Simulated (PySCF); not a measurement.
Species: (H2Ga-mu-NHMe)3, C₃H₁₈Ga₃N₃.
Geometry (PBE0-D3(BJ)/def2-SVP, Å), atoms numbered from 1 in this order:
```
atom  x, y, z in Å
Ga1   -0.0101   -1.8113   -0.7789
H2     0.5922   -3.2711   -0.7663
H3    -0.9734   -1.2885   -1.9162
N4    -0.8893   -1.4951    0.9932
C5     0.0048   -1.7201    2.1366
Ga6   -1.9206    0.2359    1.0547
H7    -1.7010    0.8926    2.4685
H8    -3.3396   -0.0886    0.4435
N9    -0.9301    1.3615   -0.2820
C10   -1.4272    2.7432   -0.2489
Ga11   1.0603    1.3254   -0.0593
H12    1.3812    1.3673    1.4837
H13    1.6653    2.3527   -1.0941
N14    1.5273   -0.5222   -0.7130
C15    2.2025   -0.5141   -2.0195
H16   -1.6236   -2.2059    1.0241
H17    0.7668   -0.9277    2.1697
H18    0.5183   -2.6942    2.0669
H19   -0.5394   -1.6785    3.0930
H20   -1.1465    0.9639   -1.1991
H21   -2.5165    2.7895   -0.4142
H22   -1.2235    3.1828    0.7397
H23   -0.9324    3.3738   -1.0056
H24    2.1847   -0.8945   -0.0255
H25    1.5150   -0.1263   -2.7855
H26    3.0940    0.1326   -2.0180
H27    2.5080   -1.5286   -2.3272
```

Computed with TDDFT B3LYP/def2-SVPD, vertical, gas phase, core orbitals frozen in the response (PySCF). Relativistic effects, spin–orbit coupling among them, are left out although an element past zinc is present.

Transition dipole moments from the ground state, in atomic units and in the frame of the coordinates above (overall signs are arbitrary), for the states with f of 0.002 or more among the lowest 7:

```
state  E (eV)      μx      μy      μz
   S1   6.424  -0.052  -0.107   0.102
   S2   6.465   0.028   0.190   0.189
   S3   6.502  -0.304  -0.033   0.132
   S4   6.615   0.077   0.113  -0.107
   S5   6.652  -0.070  -0.251  -0.122
   S6   6.726   0.188  -0.098  -0.072
   S7   6.816   0.111  -0.685   0.101
```

What oscillator strength does each state have?

f = (2/3) ΔE |μ|² with ΔE in hartree (27.2114 eV).

| state | \|μ\|² (au) | \|μ\| (D) | f |
| --- | --- | --- | --- |
| S1 | 0.024 | 0.40 | 0.004 |
| S2 | 0.073 | 0.68 | 0.011 |
| S3 | 0.111 | 0.85 | 0.018 |
| S4 | 0.030 | 0.44 | 0.005 |
| S5 | 0.083 | 0.73 | 0.013 |
| S6 | 0.050 | 0.57 | 0.008 |
| S7 | 0.492 | 1.78 | 0.082 |

Which bond between heavy atoms lies closest to the direction of the S7 transition dipole?

N9–C10, at 14° from it; next N4–Ga6 at 24°.

What angle do the transition dipoles of S3 and S5 make?

|cos θ| = |μa·μb| / (|μa| |μb|) = 0.14, so θ ≈ 82° (taken between 0 and 90°, since the signs are arbitrary).

What peak molar absorption coefficient would the strongest computed level give as a lone Gaussian band 0.4 eV wide at half height?

ε(max) = 2.175×10⁸ f / FWHM, with the width in cm⁻¹. S7: 2.175×10⁸ × 0.0822 / 3226 ≈ 5500 L mol⁻¹ cm⁻¹.

One conformer stands for the species.

The TDDFT B3LYP/def2-SVPD run behind this (27 atoms in its input) took 2.4 min of wall time on 2 threads of Intel Xeon 6975P-C, with a peak memory of 3 GiB. The host was shared, so the time is rough.
